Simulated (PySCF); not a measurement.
Frontier levels across methods

Compound: C₆H₄F₂.
Z-matrix (Å and degrees, PBE0-D3(BJ)/def2-SVP geometry), rows numbered from 1:
```
F 
C   1  1.3274
C   2  1.3873  1  120.83
C   3  1.3953  2  119.60  1   179.85
C   4  1.3934  3  120.17  2     0.01
C   5  1.3953  4  120.12  3     0.01
C   6  1.3872  5  119.56  4    -0.03
F   7  1.3273  2  118.99  1    -0.01
H   3  1.0916  2  118.50  1    -0.07
H   4  1.0917  3  119.56  2  -179.96
H   5  1.0917  4  120.31  3  -179.99
H   6  1.0917  5  121.90  4  -179.98
```

Basis pcSseg-1 throughout (PySCF), one geometry. Isolated species at its PBE0-D3(BJ)/def2-SVP geometry, gas phase.

How do the orbital energies, the gap and the dipole change with the method?

```json
{"method": "BLYP", "kind": "GGA", "HOMO (eV)": "-6.01", "LUMO (eV)": "-1.34", "gap (eV)": "4.67", "μ (D)": "2.10", "SCF cycles": "14"}
{"method": "BP86", "kind": "GGA", "HOMO (eV)": "-6.30", "LUMO (eV)": "-1.61", "gap (eV)": "4.69", "μ (D)": "2.11", "SCF cycles": "14"}
{"method": "LDA", "kind": "LDA", "HOMO (eV)": "-6.42", "LUMO (eV)": "-1.76", "gap (eV)": "4.66", "μ (D)": "2.20", "SCF cycles": "14"}
{"method": "B3LYP", "kind": "global hybrid", "HOMO (eV)": "-7.10", "LUMO (eV)": "-0.83", "gap (eV)": "6.26", "μ (D)": "2.40", "SCF cycles": "14"}
{"method": "PBE0", "kind": "global hybrid", "HOMO (eV)": "-7.33", "LUMO (eV)": "-0.65", "gap (eV)": "6.68", "μ (D)": "2.41", "SCF cycles": "14"}
{"method": "mPW1PW91", "kind": "global hybrid", "HOMO (eV)": "-7.36", "LUMO (eV)": "-0.68", "gap (eV)": "6.68", "μ (D)": "2.44", "SCF cycles": "14"}
{"method": "CAM-B3LYP", "kind": "range-separated hybrid", "HOMO (eV)": "-8.55", "LUMO (eV)": "0.45", "gap (eV)": "9.00", "μ (D)": "2.51", "SCF cycles": "13"}
{"method": "wB97X-D", "kind": "range-separated hybrid", "HOMO (eV)": "-9.12", "LUMO (eV)": "1.07", "gap (eV)": "10.19", "μ (D)": "2.51", "SCF cycles": "14"}
```

The HOMO spans 3.11 eV, from BLYP down to wB97X-D, and the gap runs from 4.66 eV (LDA) to 10.19 eV (wB97X-D). Over the methods BLYP (0 %), BP86 (0 %), LDA (0 %), B3LYP (20 %), PBE0 (25 %), mPW1PW91 (25 %), a straight line through the gap against the share of exact exchange rises by 0.80 eV for each 10 % (correlation coefficient 1.000). The dipole ranges from 2.10 D (BLYP) to 2.51 D (wB97X-D). This basis has no diffuse functions.

The vertical ΔSCF ionisation energy at CAM-B3LYP/def2-SVPD is 9.44 eV; −ε(HOMO) comes closest to it with wB97X-D (9.12 eV).

Timing: 9 timed runs behind this (inputs of 12 atoms) needed 11 to 55 s of wall time each (median 15 s), on one thread (processor not recorded). For example: mPW1PW91/pcSseg-1 NMR shielding, 11 s; LDA/pcSseg-1 NMR shielding, 14 s; wB97X-D/pcSseg-1 NMR shielding, 15 s; PBE0/pcSseg-1 NMR shielding, 16 s; BP86/pcSseg-1 NMR shielding, 17 s; TDDFT CAM-B3LYP/def2-SVPD, 55 s. The times give a sense of scale, and aren't a controlled comparison.
